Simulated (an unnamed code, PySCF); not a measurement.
C3H2F2O, SMILES FC1=C(F)OC1. Atoms are numbered in the order given.

```xyz
8

F      1.0667    -1.6991     0.0000
C      0.1894    -0.7092     0.0000
C      0.1892     0.6288     0.0000
F      1.0127     1.6379     0.0000
O     -1.1672     0.8367     0.0000
C     -1.3179    -0.6331     0.0000
H     -1.8434    -0.9577     0.9101
H     -1.8434    -0.9577    -0.9101
```
Charge 0, spin multiplicity 1.

The structure is a stationary point at B3LYP-D3(BJ)/def2-SVP.

Two levels are set side by side: PBE-D3(BJ)/def2-SVP (unnamed code) and B3LYP-D3(BJ)/def2-SVP (unnamed code). Each level has its own optimised geometry; the coordinates shown are those of the second. Frequencies come from the Hessian of PySCF at each geometry. Differences are taken from unrounded values.

```
quantity                            B3LYP-D3(BJ)
----------------------------------  ------------
mean bond length (Å)                       1.315
bond F1–C2 (Å)                             1.323
bond C2–C3 (Å)                             1.338
bond C2–C6 (Å)                             1.509
bond C3–F4 (Å)                             1.302
bond C3–O5 (Å)                             1.372
bond O5–C6 (Å)                             1.478
bond C6–H7 (Å)                             1.100
bond C6–H8 (Å)                             1.100
highest harmonic wavenumber (cm⁻¹)          3152
mean harmonic wavenumber (cm⁻¹)             1171
zero-point energy (kcal/mol)               30.13
```

Question: What does PBE-D3(BJ) give, and how far is it from B3LYP-D3(BJ)? (An estimate is asked for; the answer gives what the named calculation found.)

Answer: 
```csv
quantity,PBE-D3(BJ),PBE-D3(BJ) minus B3LYP-D3(BJ)
mean bond length (Å),1.323,0.007
bond F1–C2 (Å),1.329,0.006
bond C2–C3 (Å),1.350,0.012
bond C2–C6 (Å),1.510,0.001
bond C3–F4 (Å),1.310,0.008
bond C3–O5 (Å),1.381,0.009
bond O5–C6 (Å),1.483,0.005
bond C6–H7 (Å),1.109,0.009
bond C6–H8 (Å),1.109,0.009
highest harmonic wavenumber (cm⁻¹),3078,-74
mean harmonic wavenumber (cm⁻¹),1135,-36
zero-point energy (kcal/mol),29.20,-0.92
```

Exact exchange shortens and stiffens bonds; PBE has none. Differences between two approximate levels are no errors against the true value.
